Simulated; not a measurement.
Values are calculated unless marked as measured or tabulated.
Species: In4+. Configuration: [Kr] 4d(up 5, down 4) (the NIST ground configuration). Code: a radial shooting solver on a logarithmic mesh with Libxc functionals. Model: scalar-relativistic Kohn-Sham, r2SCAN, spin-polarised, spherical densities, finite nucleus; meta-GGA in the generalised Kohn-Sham scheme; Fermi nuclear charge, rms radius 4.6156 fm.

Normalised radial functions P(r) = r R(r), r in bohr:

r         3d down  4s down
0.001511   0.0000   0.0744
0.001952   0.0000   0.0923
0.002541   0.0001   0.1145
0.003309   0.0001   0.1406
0.004274   0.0003   0.1694
0.005566   0.0006   0.2018
0.00719    0.0013   0.2337
0.009362   0.0027   0.2630
0.01209    0.0054   0.2817
0.01575    0.0110   0.2814
0.0205     0.0223   0.2492
0.02649    0.0432   0.1750
0.03449    0.0834   0.0466
0.04455    0.1531  -0.1227
0.05801    0.2749  -0.3115
0.07494    0.4609  -0.4453
0.09758    0.7364  -0.4430
0.1271     1.0854  -0.2270
0.1641     1.4402   0.1633
0.2137     1.7177   0.5744
0.2761     1.7805   0.7046
0.3595     1.5606   0.3587
0.4643     1.1288  -0.3433
0.6046     0.6327  -1.0372
0.7873     0.2659  -1.2772
1.017      0.0814  -1.0170
1.324      0.0155  -0.5524
1.711      0.0018  -0.2091
2.228      0.0001  -0.0482
2.877      0.0000  -0.0067
3.747      0.0000  -0.0004

3d down: eigenvalue -485.54 eV, 0 radial nodes, <r> = 0.324 bohr, 90 % of the charge inside 0.511 bohr. 4s down: eigenvalue -170.45 eV, 3 radial nodes at r = 0.0372, 0.149, 0.413 bohr, <r> = 0.846 bohr, 90 % of the charge inside 1.22 bohr.

Timing: the run behind this needed 0.12 s of wall time on one thread (processor not recorded).
